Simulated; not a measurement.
An input meant for Si(amdMe)2 (C₈H₁₈N₄Si) (charge 0, singlet).

```yaml
crystal:
  periodic: [false, false, false]
  atoms:
    - {symbol: Si, position_ang: [-0.731510, -0.956154, -0.000564]}
    - {symbol: N, position_ang: [-0.278802, -0.421994, 1.992373]}
    - {symbol: C, position_ang: [-0.864266, -0.434200, 3.305897]}
    - {symbol: C, position_ang: [0.991145, -0.711505, 1.731667]}
    - {symbol: C, position_ang: [2.091617, -0.933869, 2.729487]}
    - {symbol: N, position_ang: [1.123483, -0.899123, 0.403936]}
    - {symbol: C, position_ang: [2.343208, -1.173730, -0.302481]}
    - {symbol: H, position_ang: [-0.662965, -1.365769, 3.886655]}
    - {symbol: H, position_ang: [-1.965966, -0.346976, 3.213401]}
    - {symbol: H, position_ang: [-0.522699, 0.423673, 3.932153]}
    - {symbol: H, position_ang: [2.246458, -2.021247, 2.903660]}
    - {symbol: H, position_ang: [1.859321, -0.461945, 3.702282]}
    - {symbol: H, position_ang: [3.051835, -0.524083, 2.358387]}
    - {symbol: H, position_ang: [2.107466, -1.306557, -1.375318]}
    - {symbol: H, position_ang: [2.859157, -2.097787, 0.049538]}
    - {symbol: H, position_ang: [3.075242, -0.335824, -0.230775]}
    - {symbol: N, position_ang: [-0.332940, -0.377473, -1.992637]}
    - {symbol: C, position_ang: [-0.186839, -0.943086, -3.306704]}
    - {symbol: C, position_ang: [-0.945140, 0.771996, -1.731380]}
    - {symbol: C, position_ang: [-1.447581, 1.776106, -2.729127]}
    - {symbol: N, position_ang: [-1.161788, 0.849442, -0.403664]}
    - {symbol: C, position_ang: [-1.749894, 1.952533, 0.303133]}
    - {symbol: H, position_ang: [-1.132182, -0.971977, -3.899202]}
    - {symbol: H, position_ang: [0.164570, -1.990883, -3.214009]}
    - {symbol: H, position_ang: [0.569918, -0.400800, -3.921712]}
    - {symbol: H, position_ang: [-2.534833, 1.632372, -2.913485]}
    - {symbol: H, position_ang: [-0.922178, 1.683780, -3.697910]}
    - {symbol: H, position_ang: [-1.315306, 2.809645, -2.352591]}
    - {symbol: H, position_ang: [-1.809797, 1.691784, 1.376738]}
    - {symbol: H, position_ang: [-2.779959, 2.201719, -0.044628]}
    - {symbol: H, position_ang: [-1.138796, 2.881931, 0.226889]}
basis:
  gaussian: {orbitals: def2-SVPD, fitting: {mean_field: def2-universal-jkfit}, final_grid: {core_spheres: 5, valence_spheres: 4, degree: 11}}
hamiltonian: {xc: {name: HF}}
correlation: {method: mp2, frozen_orbitals: {Si: 0}}
scf: {omitted_lower_state_checks: [starts]}
```

```sh
$ dft run in.yaml --threads 2 --pin off --events-out ev --progress --plain --max-ram 32768MiB --backend cuda --devices 0, --max-vram 18GiB
```

Output, abridged:

```
Functional definition: HF
  name "HF"
  cite "Fock, Z. Phys. 61, 126 (1930) doi:10.1007/BF01340294"
  parent pbe
  exchange = exact_x
  correlation = 0
these checks for a lower state are left out or cut short: starts
Error: "frozen_orbitals" has no count for N
```

Task: Something in this input is off. What?

Result: Frozen orbitals are typed for one element alone, and the program wants a count for each (the count typed has to fit that element's core, too). The program refused the input.

Time and hardware: the calculation behind this (31 atoms in its input) lasted 3.9 s of wall time on one NVIDIA H100 GPU, with 2 threads of AMD EPYC 7R13. The host and GPU were shared, and the program was a development build.
